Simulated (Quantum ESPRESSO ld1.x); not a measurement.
Values are calculated unless marked as measured or tabulated.
Question: The aim is the mendelevium ion Md2+ in [Rn] 5f13. What will ld1.x (Quantum ESPRESSO 7.5) do with this input?

```
 &input
    zed=101.0,
    iswitch=5,
    rel=2,
    dft='PBESOL',
    config='[Rn] 5f13',
    lsmall=.true.,
    prefix='ld1',
    max_out_wfc=37,
    file_charge='ld1.rho',
 /
```

Answer: Refused. The program stops in ld1_readin with "wrong iswitch": iswitch takes 1 to 4.

Output (excerpt):

```
     Program LD1 v.7.5 starts

 %%%%%%%%%%%%%%%%%%%%%%%%%%%%%%%%%%%%%%%%%%%%%%%%%%%%%%%%%%%%%%%%%%%%%%%%%%%%%%
     Error in routine ld1_readin (1):
     wrong iswitch
 %%%%%%%%%%%%%%%%%%%%%%%%%%%%%%%%%%%%%%%%%%%%%%%%%%%%%%%%%%%%%%%%%%%%%%%%%%%%%%

     stopping ...
```

Run on one thread of a shared host, so times are rough (Intel(R) Xeon(R) Processor @ 2.60GHz): 0.45 s of CPU time, 0.51 s wall, peak memory 25 MiB.
